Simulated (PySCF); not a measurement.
## RaBr2 at several levels of theory

Computed with PySCF 2.14.0 (density fitting, no spin-orbit coupling) at the geometry relaxed with PBE0:

```xyz
3
RaBr2 (singlet)
Ra    0.0000    0.0000   -0.5007
Br    2.7316    0.0000    0.7380
Br   -2.7316    0.0000    0.7380
```

```tsv
level	basis	state	HOMO (eV)	gap (eV)	charge on Ra1 (e)	dipole about the centre of mass (D)	largest force component (eV/Å)
PBE0	Ra CRENBL with ECP78, Br def2-SVP	singlet	-6.96	4.71	1.12	7.36	0.04
revPBE	the same	singlet	-5.73	2.97	1.03	7.03	0.19
PBE0	Ra CRENBL with ECP78, Br def2-TZVP	singlet	-7.08	4.87	1.37	7.45	0.08
```

Charges are Mulliken's, which hang on the basis. The relaxation used the grid (50, 194), these runs (75, 302) or, all-electron (x2c bases, spin-free X2C Hamiltonian), (99, 590).

**Question.** What does CAM-B3LYP with Ra CRENBL with ECP78, Br def2-SVP give here?

**Answer.** state singlet, HOMO (eV) -8.16, gap (eV) 6.46, charge on Ra1 (e) 1.11, dipole about the centre of mass (D) 7.48, largest force component (eV/Å) 0.11. Time: 6.4 s on 2 threads of Arm Neoverse V1 (shared host), from an already converged density.

In the first row's basis the gap widens with exact exchange: 3.0 eV for revPBE (none); 4.7 eV for PBE0 (a fixed share); 6.5 eV for CAM-B3LYP (rising or full at long range).
